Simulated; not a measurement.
Coulomb parameter of the 5f shell of the protactinium ion Pa+ in the model configuration [Rn] 5f3 7s1, as a second difference U = [E(n + 0.5) + E(n - 0.5) - 2 E(n)] / (0.5)^2 with all orbitals relaxed. "Bare": the charge of the atom changes with n. "Screened": the 7s shell takes up the change at fixed total charge, which measures U(5f,5f) + U(7s,7s) - 2 U(5f,7s). Calculated with a radial shooting solver on a logarithmic mesh with Libxc functionals: scalar-relativistic Kohn-Sham, PBE, spin-unpolarised, spherical densities, point nucleus.

case,configuration,E - E(n) (eV)
start,[Rn] 5f3 7s1,0.000
bare +0.5,[Rn] 5f3.5 7s1,-1.825
bare -0.5,[Rn] 5f2.5 7s1,4.130
screened +0.5,[Rn] 5f3.5 7s0.5,1.634
screened -0.5,[Rn] 5f2.5 7s1.5,-1.104

U(bare) = 9.220 eV, U(screened by 7s) = 2.120 eV, against the Slater integral F0(5f,5f) = 14.746 eV with frozen orbitals.

Run times: 5 timed runs behind this needed 0.21 to 0.26 s of wall time each (median 0.22 s), on one thread (processor not recorded).
